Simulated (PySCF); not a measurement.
Match the calculated data to a structure.

All candidates are C6H10ClFO.

| technique | computed result |
| --- | --- |
| NMR, other nuclei | isotropic shieldings of nuclei other than C and H, by class: 305 (1 O), 401 (1 F), 837 (1 Cl) ppm [GIAO PBE0/pcSseg-1] |
| 13C NMR | chemical shifts (computed TMS as zero) by class: 100.4 (1 C), 87.0 (1 C), 63.5 (1 C), 62.7 (1 C), 35.6 (1 C), 31.6 (1 C) ppm [GIAO PBE0/pcSseg-1] |
| Dipole | 1.94 D [PBE0/pcSseg-1] |
| 1H NMR | chemical shifts (computed TMS as zero) by class: 5.14 (1 H), 3.82 (3 H), 3.73 (1 H), 3.36 (1 H), 2.45 (1 H), 2.27 (1 H), 2.12 (1 H), 1.97 (1 H) ppm [GIAO PBE0/pcSseg-1] |
| Rotational structure | rotational constants A, B, C: 1.987, 1.110, 0.800 GHz [GFN2-xTB] |

Gas-phase values; electronic properties from PySCF, density fitting. Levels stand in brackets. One conformer (not necessarily the lowest) at the GFN2-xTB geometry, without solvent, vibrations or thermal averaging. Each NMR value is the plain mean over a class of atoms that symmetry, rotation or inversion makes alike.

Task: Which candidate is it?
A. `CC(C)[C@@](C)(F)C(=O)Cl`
B. `CC(C)[C@H](F)CC(=O)Cl`
C. `CO[C@@H]1[C@H](Cl)CC[C@@H]1F`
D. `C=C(COC)C[C@H](F)Cl`

Result: C. It is `CO[C@@H]1[C@H](Cl)CC[C@@H]1F`. Numbering: `[CH3:1][O:2][C@@H:3]1[C@H:4]([Cl:5])[CH2:6][CH2:7][C@@H:8]1[F:9]`. Its formula, C6H10ClFO, gives 1 degree of unsaturation: 1 ring and 0 π bonds in the structure found. 6 carbons fall into 6 classes; from least to most shielded: sp3 C–F carbon [C8] (100.4 ppm), ring sp3 carbon bound to oxygen [C3] (87.0 ppm), sp3 C–Cl carbon [C4] (63.5 ppm), methoxy carbon [C1] (62.7 ppm), ring CH2 carbon [C6] (35.6 ppm), ring CH2 carbon [C7] (31.6 ppm). Hydrogen classes from least to most shielded: 1 H on an sp3 C–F carbon, C8 (5.14 ppm), 3 H on a methoxy carbon, C1 (3.82 ppm, a mean of values up to 0.8 ppm apart in this geometry), 1 H on an sp3 C–Cl carbon, C4 (3.73 ppm), 1 H on an sp3 carbon bound to oxygen, C3 (3.36 ppm), 1 H on a ring CH2 carbon, C6 (2.45 ppm), 1 H on a ring CH2 carbon, C7 (2.27 ppm), 1 H on a ring CH2 carbon, C7 (2.12 ppm), 1 H on a ring CH2 carbon, C6 (1.97 ppm). The other shieldings belong to: 305 ppm, ether oxygen [O2]; 401 ppm, alkyl fluorine [F9]; 837 ppm, alkyl chlorine [Cl5]. The optimised geometry has point group C1 and is an asymmetric top.

The others, at the same levels:
- `CC(C)[C@@](C)(F)C(=O)Cl` fails: its computed 13C shifts are 191.3 (1 C), 103.3 (1 C), 43.1 (1 C), 26.5 (1 C), 19.8 (1 C), 17.5 (1 C) ppm, 1H shifts are 1.99 (1 H), 1.63 (3 H), 1.14 (3 H), 1.02 (3 H) ppm and rotational constant A is 1.780 GHz (against 1.987 GHz).
- `C=C(COC)C[C@H](F)Cl` fails: its computed 13C shifts are 148.3 (1 C), 127.1 (1 C), 110.2 (1 C), 83.8 (1 C), 61.4 (1 C), 51.5 (1 C) ppm, 1H shifts are 6.63 (1 H), 5.55 (1 H), 5.42 (1 H), 4.07 (1 H), 3.88 (1 H), 3.57 (3 H), 2.94 (1 H), 2.51 (1 H) ppm and rotational constant A is 1.785 GHz (against 1.987 GHz).
- `CC(C)[C@H](F)CC(=O)Cl` fails: its computed 13C shifts are 181.7 (1 C), 100.4 (1 C), 54.9 (1 C), 40.3 (1 C), 21.9 (1 C), 18.3 (1 C) ppm, 1H shifts are 5.05 (1 H), 3.37 (1 H), 2.90 (1 H), 1.68 (1 H), 1.21 (3 H), 0.90 (3 H) ppm and dipole moment is 1.64 D (against 1.94 D).

Each candidate is one conformer, not necessarily the lowest. Dipoles, sizes and rotational constants follow the conformer. The torsions of the flexible species, by atom-mapped SMILES:
- `[CH3:1][CH:2]([CH3:3])[C@@:4]([CH3:5])([F:6])[C:7](=[O:8])[Cl:9]`: C1–C2–C4–C5 177°, C2–C4–C7–O8 72°
- `[CH2:1]=[C:2]([CH2:3][O:4][CH3:5])[CH2:6][C@H:7]([F:8])[Cl:9]`: C1–C2–C3–O4 -125°, C2–C3–O4–C5 179°, C1–C2–C6–C7 92°, C2–C6–C7–F8 -68°
- `[CH3:1][CH:2]([CH3:3])[C@H:4]([F:5])[CH2:6][C:7](=[O:8])[Cl:9]`: C1–C2–C4–F5 177°, C2–C4–C6–C7 -80°, C4–C6–C7–O8 134°

The conformers of `CO[C@@H]1[C@H](Cl)CC[C@@H]1F` aren't listed.

Cost: 4 timed runs behind this (PBE0/pcSseg-1 NMR shielding; inputs of 19 atoms) took 33 to 76 s of wall time each, on one thread of various Arm Neoverse and Intel Xeon processors (where recorded). Some hosts were shared, so the times are rough.
